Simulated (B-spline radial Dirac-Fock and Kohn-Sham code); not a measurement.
**Run log: Rf**

ΔSCF core binding energies without Breit or QED terms, calculated with a radial finite-basis atomic code. Keys: rel is the Hamiltonian (dirac, or spin-free x2c and nr, where L3 and M5 stand for the whole 2p and 3d shells), method is hf or an exchange,correlation pair (spin-unpolarised, also for the hole states), nuc the nuclear model, radius_factor scales its radius, rmax is the box in bohr, h the logarithmic mesh step, order the B-spline order, points the quadrature points per cell, c_factor scales the speed of light, and damp, ndamp, maxit and tol steer the iteration. The run stops when the commutator error falls below 10·tol·max(1, Z/10), or the numerical noise floor, and the energy has settled to about 1e-8 Ha; the virial ratio is −V/T.

Input (task.json):

```json
{"items": [{"Z": 104, "q": 0, "cfg": [[1, 0, 2], [2, 0, 2], [2, 1, 6], [3, 0, 2], [3, 1, 6], [3, 2, 10], [4, 0, 2], [4, 1, 6], [4, 2, 10], [4, 3, 14], [5, 0, 2], [5, 1, 6], [5, 2, 10], [5, 3, 14], [6, 0, 2], [6, 1, 6], [6, 2, 2], [7, 0, 2]], "A": 267, "rrms": 5.9532, "do": "settings", "holes": ["K", "L3", "M5"],
  "settings": [{"rel": "dirac", "method": "hf", "nuc": "fermi", "radius_factor": 1.0, "rmax": 45.0, "h": 0.3, "order": 9, "points": 10, "c_factor": 1.0, "maxit": 60, "damp": 0.5, "ndamp": 3, "tol": 1e-08}]}]}
```

Command: `python xray2_run.py task.json out`

Ground-state iterations:

```
iter   energy (Ha)        error
   1   -38687.80173398  5.99e+00
   2   -38690.88357040  4.24e-01
   3   -38692.63882328  1.22e-01
   4   -38692.68343022  5.55e-02
   5   -38692.68598694  1.10e-02
   6   -38692.68631636  3.08e-03
   7   -38692.68644437  1.20e-03
   8   -38692.68647048  5.70e-05
   9   -38692.68647060  3.35e-05
  10   -38692.68647063  4.30e-06
  11   -38692.68647063  1.10e-06
  12   -38692.68647063  1.63e-07
```

The ground state converged in 12 iterations, with total energy -38692.68647 Ha, virial ratio 1.75450 and highest orbital energy -5.12 eV. ΔSCF binding energies: K (1s) 157948.7 eV, L3 (2p3/2) 22964.5 eV, M5 (3d5/2) 5029.9 eV.
